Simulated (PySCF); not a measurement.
Here is a job for PySCF.
```python
from pyscf import gto, scf, dft

mol = gto.Mole()
mol.atom = '''
    O     0.006033    1.399451    0.105213
    C    -0.010526    0.017375    0.172694
    H     0.916916    1.708660    0.146016
    C    -1.341028   -0.598369   -0.069271
    C     1.245830   -0.727813   -0.109824
    H    -1.499287   -0.833974   -1.129629
    H     1.488778   -0.745192   -1.182505
    H    -2.119394    0.093631    0.240890
    H     2.093956   -0.279398    0.411106
    H    -1.439535   -1.527007    0.491629
    H     1.144644   -1.759483    0.219189
'''
mol.basis = 'pcseg-1'
mol.charge = 0
mol.spin = 1
mol.verbose = 4
mol.build()

mf = dft.UKS(mol)
mf.xc = 'b3lyp'
mf = mf.density_fit(auxbasis='def2-universal-jkfit')
mf.kernel()
mf.analyze()
```

Question: Give the total energy at the level PySCF with DF-B3LYP/pcseg-1.

Answer: -193.6697 Eh

Question: What is the computed nuclear repulsion energy (DF-B3LYP/pcseg-1)?

Answer: 125.8726 Eh

Question: Give the HOMO energy at the level DF-B3LYP/pcseg-1.

Answer: -4.09 eV

Question: Predict the dipole moment from DF-B3LYP/pcseg-1.

Answer: 1.48 D

These values belong to the state on which the SCF converged, which isn't shown to be the lowest.
